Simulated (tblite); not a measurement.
Q: Write Cartesian coordinates for `C#C[Si@@H](C)C[C@H]1CC[Si@@H]1F` as optimised with GFN2-xTB.

A: 
```xyz
23
C7H13FSi2 angstrom
C      4.064    1.978    0.065
C      3.142    1.255   -0.201
Si     1.722    0.131   -0.609
C      2.258   -1.665   -0.291
C      0.279    0.626    0.536
C     -0.960   -0.247    0.377
C     -2.172    0.173    1.248
C     -3.309    0.006    0.216
Si    -2.040   -0.145   -1.195
F     -2.112   -1.504   -2.076
H      4.872    2.613    0.296
H      1.357    0.329   -2.023
H      3.171   -1.900   -0.831
H      2.447   -1.847    0.764
H      1.494   -2.365   -0.617
H      0.010    1.667    0.346
H      0.610    0.582    1.578
H     -0.687   -1.282    0.605
H     -2.076    1.216    1.548
H     -2.300   -0.428    2.147
H     -4.011    0.837    0.200
H     -3.887   -0.901    0.388
H     -1.878    0.898   -2.189
```

Orientation and origin are arbitrary. Atoms count from 1 in this order. The 4-membered ring C6–C7–C8–Si9 has internal angles of 76.8° to 99.9°; it is puckered, 0.08 Å rms from its mean plane, widest ring torsion 13°. Si3 (SiH silicon) is tetrahedral (angles from 106.9° to 111.0°). The C–Si distances run from 1.856 Å (C2–Si3, drawn single) to 1.910 Å (C6–Si9, drawn single), a spread of 0.054 Å. The C–C distances run from 1.202 Å (C1≡C2, drawn triple) to 1.551 Å (C6–C7, drawn single), a spread of 0.349 Å.

Bonds between heavy atoms (Å): C1≡C2 1.202, C2–Si3 1.856, Si3–C4 1.901, Si3–C5 1.907, C5–C6 1.523, C6–C7 1.551, C7–C8 1.545, C8–Si9 1.904, Si9–F10 1.621, C6–Si9 1.910.

Computed geometry: GFN2-xTB, gas phase.

Point group: C1 (no symmetry element, even within 0.4 Å). Its GFN2-xTB frequencies are all real (lowest 16 cm⁻¹). One conformer, not necessarily the lowest (C2–Si3–C5–C6 -177°, Si3–C5–C6–C7 -177°, C5–C6–C7–C8 137°, C6–C7–C8–Si9 -13°, C7–C8–Si9–F10 122°, C5–C6–Si9–C8 -130°).

Wall times with 23 atoms in the input: GFN2-xTB geometry optimisation, 2.2 s; GFN2-xTB harmonic vibrations run, 2.5 s. They ran on one thread of Arm Neoverse N1. This isn't a like-for-like benchmark. The hosts were shared with other jobs, which can slow a run.
